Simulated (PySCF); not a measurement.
Species: C2H10AlAs.
Bonds: C1–Al2, Al2–C3, Al2–As4. Hydrogens: H5, H6, H7 on C1; H8 on Al2; H9, H10, H11 on C3; H12, H13, H14 on As4.

Method: PBE0-D3(BJ)/def2-SVP geometry optimisation, gas phase in PySCF 2.14.0; density fitting, grid level 1; the optimiser is geomeTRIC in internal coordinates, started from a GFN2-xTB structure with every atom displaced at random (about 0.01 Å).

Step 3: E = -69650.9984 eV
```
atom  x, y, z in Å  |  force x, y, z in eV/Å
C1     -1.5825   -1.3960   -0.1055    0.142  -0.208  -0.014
Al2    -0.5463    0.2064   -0.5684    0.327  -0.039  -0.041
C3     -0.8406    1.8575    0.4500    0.053   0.051  -0.109
As4     2.1285   -0.4601    0.1210   -0.006   0.023  -0.288
H5     -1.8183   -2.0196   -0.9840   -0.071   0.055   0.015
H6     -2.5213   -1.1294    0.4027   -0.099   0.005  -0.022
H7     -1.0311   -2.0511    0.5911    0.006   0.013   0.034
H8      0.2335    0.2687   -1.9810   -0.130   0.032  -0.039
H9     -1.8592    2.2418    0.2602    0.021  -0.014   0.037
H10    -0.1371    2.6615    0.1758   -0.016  -0.008   0.087
H11    -0.7624    1.6683    1.5329   -0.014   0.079   0.035
H12     2.6377   -1.5971   -0.7482   -0.120  -0.013   0.087
H13     2.9855   -0.8036    1.3210    0.026  -0.019   0.118
H14     3.1064    0.5376   -0.4752   -0.118   0.045   0.101
```

Step 4: E = -69651.0180 eV
```
atom  x, y, z in Å  |  force x, y, z in eV/Å
C1     -1.5652   -1.4127   -0.1096    0.084  -0.103   0.030
Al2    -0.5404    0.2044   -0.5688    0.302  -0.049   0.012
C3     -0.8167    1.8648    0.4478    0.005  -0.014  -0.052
As4     2.1050   -0.4590    0.1235   -0.119   0.028  -0.152
H5     -1.8074   -2.0280   -0.9915   -0.043   0.036  -0.003
H6     -2.5059   -1.1555    0.4034   -0.050  -0.005  -0.024
H7     -1.0069   -2.0688    0.5809   -0.006   0.015   0.015
H8      0.2098    0.2751   -1.9964   -0.099   0.026  -0.037
H9     -1.8358    2.2502    0.2651    0.010   0.007   0.022
H10    -0.1140    2.6669    0.1699    0.003   0.000   0.041
H11    -0.7337    1.6875    1.5330   -0.013   0.050   0.016
H12     2.5914   -1.6073   -0.7392   -0.022   0.025   0.046
H13     2.9558   -0.7996    1.3331   -0.017   0.001   0.042
H14     3.0570    0.5669   -0.4585   -0.034  -0.016   0.045
```

Step 5: E = -69651.0457 eV
```
atom  x, y, z in Å  |  force x, y, z in eV/Å
C1     -1.5250   -1.4384   -0.1090   -0.013   0.065   0.096
Al2    -0.5141    0.1982   -0.5743    0.173  -0.051   0.026
C3     -0.7646    1.8685    0.4479   -0.064  -0.091   0.052
As4     2.0412   -0.4528    0.0811   -0.173   0.023   0.125
H5     -1.7953   -2.0357   -0.9938    0.017  -0.008  -0.032
H6     -2.4619   -1.1923    0.4220    0.037  -0.004  -0.023
H7     -0.9519   -2.0995    0.5649   -0.031  -0.002  -0.018
H8      0.1420    0.2954   -2.0459   -0.076   0.028  -0.038
H9     -1.7889    2.2450    0.2778   -0.002   0.039  -0.013
H10    -0.0734    2.6772    0.1655    0.033   0.017  -0.042
H11    -0.6739    1.7150    1.5369   -0.004  -0.016  -0.009
H12     2.5686   -1.6154   -0.7236    0.071  -0.012  -0.039
H13     2.7875   -0.7747    1.3663   -0.050   0.015  -0.048
H14     3.0027    0.5944   -0.4230    0.083  -0.003  -0.037
```

Step 6: E = -69651.0560 eV
```
atom  x, y, z in Å  |  force x, y, z in eV/Å
C1     -1.4975   -1.4464   -0.1038   -0.030   0.088   0.071
Al2    -0.4929    0.1935   -0.5855   -0.007  -0.017  -0.030
C3     -0.7352    1.8601    0.4484   -0.058  -0.051   0.079
As4     2.0002   -0.4426    0.0472    0.004   0.001   0.146
H5     -1.7897   -2.0333   -0.9889    0.041  -0.022  -0.024
H6     -2.4261   -1.1997    0.4412    0.045   0.009  -0.009
H7     -0.9188   -2.1149    0.5572   -0.031  -0.021  -0.017
H8      0.0778    0.3162   -2.0906   -0.060   0.024  -0.024
H9     -1.7630    2.2325    0.2889    0.001   0.033  -0.025
H10    -0.0527    2.6750    0.1606    0.025   0.005  -0.050
H11    -0.6352    1.7139    1.5379    0.002  -0.036  -0.016
H12     2.5783   -1.6127   -0.7106    0.049  -0.019  -0.020
H13     2.6461   -0.7513    1.3872   -0.038   0.001  -0.052
H14     3.0018    0.5946   -0.3966    0.058   0.006  -0.030
```

Question: Estimate the geometry and energy of step 7. (The exact step hangs on the optimiser's Hessian estimate; all steps are aligned on step 6, rigid shifts and turns removed.)

Answer: E = -69651.0616 eV, largest force 0.100 eV/Å
```
atom  x, y, z in Å  |  force x, y, z in eV/Å
C1     -1.4913   -1.4428   -0.0998    0.006   0.034   0.028
Al2    -0.4901    0.1933   -0.5971   -0.066   0.005  -0.060
C3     -0.7322    1.8514    0.4484   -0.017  -0.003   0.050
As4     1.9992   -0.4378    0.0350    0.084   0.000   0.053
H5     -1.7923   -2.0281   -0.9837    0.028  -0.013  -0.007
H6     -2.4128   -1.1895    0.4523    0.015   0.015  -0.001
H7     -0.9139   -2.1178    0.5551   -0.018  -0.019  -0.003
H8      0.0318    0.3316   -2.1181   -0.042   0.015  -0.006
H9     -1.7605    2.2263    0.2955    0.006   0.012  -0.018
H10    -0.0522    2.6679    0.1557    0.012  -0.009  -0.019
H11    -0.6238    1.6993    1.5361    0.002  -0.020  -0.009
H12     2.6069   -1.6101   -0.6993    0.002  -0.020   0.008
H13     2.5937   -0.7429    1.3962   -0.017  -0.008  -0.016
H14     3.0305    0.5840   -0.3836    0.006   0.012   0.002
```

The energy changes by -0.0056 eV. The first-order estimate −F·Δx gives -0.0075 eV and the mean of the old and new forces, exact on a quadratic surface, -0.0056 eV. The step makes an angle of 74° with the force vector and moves no atom by more than 0.056 Å.

The cost below is that of the whole optimisation. On one thread of an Arm Neoverse V2, no GPU, shared host with 96 logical CPUs at a one-minute load of 35, this took 2.8 min of wall time and 0.54 GiB of memory at its peak.
